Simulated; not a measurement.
Reactions of FGeH₅O₂Si, SMILES `[OH][GeH2][SiH](O)F`.

Gas-phase electronic energies from the program, PBE0-D4/def2-TZVP geometries. CCSD(T)/CBS is the MP2 limit (def2-TZVPP, def2-QZVPP) plus CCSD(T) − MP2 in def2-TZVPP, frozen cores. This one scheme is used for every species. DFT in def2-TZVPP. For Ge, Se outer-core shells are correlated without core-valence functions, which leaves a few kJ/mol of doubt a bond. Scalar relativity is left out up to krypton. Each species was taken in one conformer, which may not be the lowest.

```tsv
reaction	HF/CBS(def2) (kcal/mol)	PBE-D4 (kcal/mol)	B2PLYP (kcal/mol)	CCSD/CBS(def2) (kcal/mol)	CCSD(T)/CBS(def2) (kcal/mol)
`[OH][GeH2][SiH](O)F` → `[GeH2]` + `O[SiH](O)F`	5.3	19.2	13.4	13.5	15.3
`[OH][GeH2][SiH](O)F` + CH₃SH → `CS[SiH](O)F` + `[OH][GeH3]`	-17.9	-14.4	-16.1	-16.1	-16.3
`[OH][GeH2][SiH](O)F` → `[OH][GeH3]` + `O[Si]F`	28.9	32.3	29.5	32.2	32.5
`[OH][GeH2][SiH](O)F` → `[OH][GeH2][F]` + `O[SiH]`	57.7	62.3	59.9	62.7	63.0
`[OH][GeH2][SiH](O)F` + `NCF` → `[OH][GeH2][NH]CF` + `O[SiH2]F`	-8.7	-1.2	-6.1	-6.2	-6.2
`[OH][GeH2][SiH](O)F` + `C[SeH]` → `C[Se][GeH2][OH]` + `O[SiH2]F`	-19.3	-14.7	-17.5	-17.3	-17.4
```

Largest T1 diagnostic: 0.016, for `O[SiH]`.

Wall-clock times of runs on species here (3 to 11 atoms): PBE-D4/def2-TZVPP single point (14 runs), 0.4 to 3 s each; PBE0-D4/def2-TZVP vibrational analysis (12 runs), 3 s to 3.1 min each. They ran on 2 to 4 threads of various AMD EPYC, Arm Neoverse and Intel Xeon processors (where recorded). Some hosts were shared, so the times are rough. The program was a development build.
